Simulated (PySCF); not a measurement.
An unknown shows these calculated signals:

¹H NMR (300 MHz, computed): δ 4.55 (m, 1H), 4.47 (m, 1H), 4.42 (m, 1H), 3.72 (m, 1H), 2.53 (m, 1H), 1.92 (m, 1H), 1.86 (m, 1H), 0.92 (m, 1H), 0.74 (m, 1H), 0.12 (m, 1H).

¹³C{¹H} NMR (computed): δ 125.5 (C), 49.2 (CH), 31.9 (CH2), 9.3 (CH2), -11.0 (CH2).

[PySCF: NMR shieldings at PBE0/pcSseg-1/GIAO; geometry from GFN2-xTB; no relativistic terms; no solvent; a single conformation]

δ = σ(ref) − σ, references computed at the same level: ¹H (31.72 ppm) and ¹³C (186.93 ppm) against TMS.

Question: Which of these does the molecule contain: a C≡C triple bond, a ketone, a CF3 group, a nitrile, a Si–H bond?

Answer: 
- A C≡C triple bond: no.
- A ketone: no.
- A CF3 group: no.
- A nitrile: yes (δC 125.5).
- A Si–H bond: yes (δH 4.55 (m)).

The data belong to `InChI=1S/C5H10ClNSi2/c6-5-1-2-9(3-7)4-8-5/h5,9H,1-2,4,8H2/t5-,9+/m1/s1`; they needn't prove each group on their own.

Carbon signals by region: 1 in the sp2 and nitrile region (100–160 ppm), 4 below 50 ppm.

Carbons that carry Cl, above all several Cl atoms, come out too deshielded, partly because spin–orbit coupling is missing. Shifts are as computed. Against solution values, carbons near 30 ppm lie about +3 ppm off and those near 130 ppm about +5 ppm; carbons on Cl a further +6 ppm. Of 1309 compounds with measured shifts, 239 miss one by over three times the rms of a fit or turn the order of signals round; such compounds aren't used in these exercises. Multiplicities follow the n + 1 count of equivalent neighbours, as no J values were calculated; m marks all less simple cases, F and P coupling included.

Run time: the PBE0/pcSseg-1 NMR shielding run behind this (19 atoms in its input) needed 92 s of wall time on one thread of Arm Neoverse N1, with a peak memory of 1.1 GiB. The host was shared with other jobs.
